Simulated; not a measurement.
Relaxations of different proposals for one formula. C2H5Si, drawn as [CH2][Si]C. Multiplicity 2 throughout.

Start A:

```xyz
8

C      0.8753     0.3895    -1.5168
Si    -0.6936     0.4254    -0.6677
C     -0.7499    -0.3724     1.0729
H      1.7303    -0.0692    -1.0398
H      1.1559     1.2453    -2.1189
H     -1.7547    -0.2865     1.4820
H     -0.4993    -1.4298     1.0139
H     -0.0640     0.0979     1.7743
```
Charge 0, spin multiplicity 2.

The numbers are results of r2SCAN0/def2-TZVP, unrestricted, not measurements.

|  | start | first stationary point | final structure | point group; torsions C1-Si2-C3-H6, H4-C1-Si2-C3 (°) | ΔE (kcal/mol) |
|---|---|---|---|---|---|
| A | torsions set: C1-Si2-C3-H6 = 180 deg, H4-C1-Si2-C3 = 0 deg | minimum | same bonds | Cs; -120, 0 | 0.0 |
| B | torsions set: C1-Si2-C3-H6 = 180 deg, H4-C1-Si2-C3 = 180 deg | minimum | same bonds | Cs; -120, 180 | 0.0 |
| C | flat 2D drawing taken as the geometry | minimum | same bonds | Cs; -120, -180 | 0.0 |
| D | torsions set: C1-Si2-C3-H6 = 120 deg, H4-C1-Si2-C3 = 0 deg | minimum | same bonds | Cs; 119, 0 | 0.0 |
| E | torsions set: C1-Si2-C3-H6 = -60 deg, H4-C1-Si2-C3 = 180 deg | minimum | same bonds | Cs; 0, 180 | 0.0 |

ΔE is the electronic energy of the final structure above the lowest one found. Bonds are judged by distance (1.2 times the sum of covalent radii, 1.32 for bridging hydrogen, 1.5 where pieces are held stiffly; atoms across a flat four-ring of two O, N, S or halogen bridges, and doubly bridged s-block atoms, are not joined). An optimiser finds the nearest stationary point, so a lower structure may exist.
C: The run left the plane of its flat start without a push: numerical noise or an electronic solution of lower symmetry broke it.
